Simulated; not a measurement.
Reactions of `[NH2][Mg][O][SiH3]`.

Program: an electronic-structure code. Geometries: PBE0-D4/def2-TZVP. ΔE: electronic, gas phase. CCSD(T)/CBS adds triple-zeta CCSD(T) − MP2 to the extrapolated MP2 energy (def2 sets, frozen cores). This one scheme is used for every species, atoms too. DFT in def2-TZVPP. No spin–orbit coupling; open shells (•) take unrestricted orbitals. Spin–orbit coupling would lower the free atoms: a little for O, Si. For Mg, Se outer-core shells are correlated without core-valence functions, so the limit isn't a true one: a few kJ/mol of doubt a bond, and 10 to 20 or more in all where bonds break to atoms. Scalar relativity is left out up to krypton. One conformer a species, not always the lowest.

```
                                                                       reaction  B2PLYP (kcal/mol)  ωB97X-V (kcal/mol)  ωB97M-V (kcal/mol)  CCSD(T)/CBS(def2) (kcal/mol)
 `[NH2][Mg][O][SiH3]` + `N[SiH2][SeH]` → `[SiH3]N[SiH2][SeH]` + `[NH2][Mg][OH]`               17.6                16.3                16.1                          16.8
                          `[NH2][Mg][O][SiH3]` + H–F → `[F][Mg][O][SiH3]` + NH₃              -29.5               -29.6               -28.9                         -28.2
                        `[NH2][Mg][O][SiH3]` → 5 H• + Mg (atom) + N• + O• + Si•              680.7               691.9               686.8                         695.1
              `[NH2][Mg][O][SiH3]` + `O[SiH3]` → `[SiH3][O][Mg][O][SiH3]` + NH₃              -23.3               -23.0               -22.5                         -24.8
  `[NH2][Mg][O][SiH3]` + `C[O][Zn][O]C` → `C[O][Zn][O][SiH3]` + `C[O][Mg][NH2]`                1.9                 1.7                 1.7                           2.0
                       `[NH2][Mg][O][SiH3]` + CH₃OH → `C[O][Mg][O][SiH3]` + NH₃              -14.7               -14.4               -14.0                         -15.1
                              `[NH2][Mg][O][SiH3]` → `[NH2][Mg][OH]` + `[SiH2]`               85.5                87.7                84.1                          86.2
  `[NH2][Mg][O][SiH3]` + `[OH][Mg][OH]` → `[NH2][Mg][OH]` + `[OH][Mg][O][SiH3]`                0.1                 0.1                 0.1                           0.2
`[NH2][Mg][O][SiH3]` + `[SiH3]N[SiH3]` → `[SiH3][O][Mg][N]([SiH3])[SiH3]` + NH₃               -7.9                -8.1                -8.1                         -10.9
                     `[NH2][Mg][O][SiH3]` + CH₃SH → `C[S][Mg][NH2]` + `O[SiH3]`               10.6                10.0                 9.6                          10.8
```

Largest T1 diagnostic: 0.017, for `C[O][Zn][O]C`.

Wall-clock times of runs on species here (2 to 15 atoms): PBE0-D4/def2-TZVPP single point (21 runs), 0.15 to 4.3 s each on 2 to 4 threads, plus one NVIDIA H100 GPU for 2 of the runs; B97M-V/def2-TZVPP single point (20 runs), 0.45 to 11 s each on 2 to 4 threads, plus one NVIDIA H100 GPU for 2 of the runs; CCSD(T)/def2-TZVPP single point (19 runs), 0.25 s to 4 min each on 2 to 4 threads, plus one NVIDIA H100 GPU for 2 of the runs; PBE0-D4/def2-TZVP vibrational analysis (20 runs), 0.9 s to 3 min each on 2 to 4 threads, plus one NVIDIA H100 GPU for 2 of the runs. They ran on various AMD EPYC, Arm Neoverse and Intel Xeon processors (where recorded). Some hosts and some GPUs were shared, and the program was a development build.
